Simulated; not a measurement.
Values are calculated unless marked as measured or tabulated.
Neutral flerovium inside a hard spherical wall (all orbitals vanish at R), configuration held at [Rn] 5f14 6d10 7s2 7p2 and not refilled when levels cross. Code: a radial shooting solver on a logarithmic mesh with Libxc functionals. Model: scalar-relativistic Kohn-Sham, r2SCAN, spin-polarised, spherical densities, finite nucleus; open shells are filled with parallel spins first (spin-orbit coupling, left out, can overturn this in heavy ions); meta-GGA in the generalised Kohn-Sham scheme; Fermi nuclear charge, rms radius 6.1 fm (estimated from 0.836 A^(1/3) + 0.57 fm). Eigenvalues in eV for spin up, with the zero of energy where the potential of the charges vanishes at infinity; a dash marks a level that is unbound or too diffuse for the functional's potential to be trusted. A positive occupied level is held by the wall or, in an anion where self-interaction has pushed it up, behind a barrier. The pressure on the wall is -dE/dV.

R (bohr)  E (hartree)  kinetic (hartree)    e(6p)    e(6d)    e(7s)   e(7p)  e(7d, empty)  e(6f, empty)  pressure (GPa)
free      -49237.3133          66244.503  -79.158  -17.661  -16.318  -3.859             -             -               0
20        -49237.3133          66244.503  -79.158  -17.661  -16.318  -3.859             -             -        < 0.0001
15        -49237.3133          66244.503  -79.158  -17.660  -16.318  -3.859         1.246         2.529        < 0.0001
12        -49237.3132          66244.504  -79.146  -17.648  -16.307  -3.850         1.760         3.795         0.00190
5         -49237.1373          66245.422  -76.147  -14.855  -13.954  -0.042        13.763        16.376            19.8
4         -49236.6623          66247.824  -72.262  -11.378  -10.457   6.431        27.151        24.557             138
3.5       -49235.9179          66251.455  -67.976   -7.457   -5.910  14.379        41.398        32.290             431
1.5       -49133.0589          66635.251   88.821   190.38   332.33  464.40        590.51        311.24          327000

Cost: 8 timed runs behind this needed 0.32 to 0.38 s of wall time each (median 0.36 s), on one thread of Intel Xeon Platinum 8488C. The hosts were shared, so the times are rough.
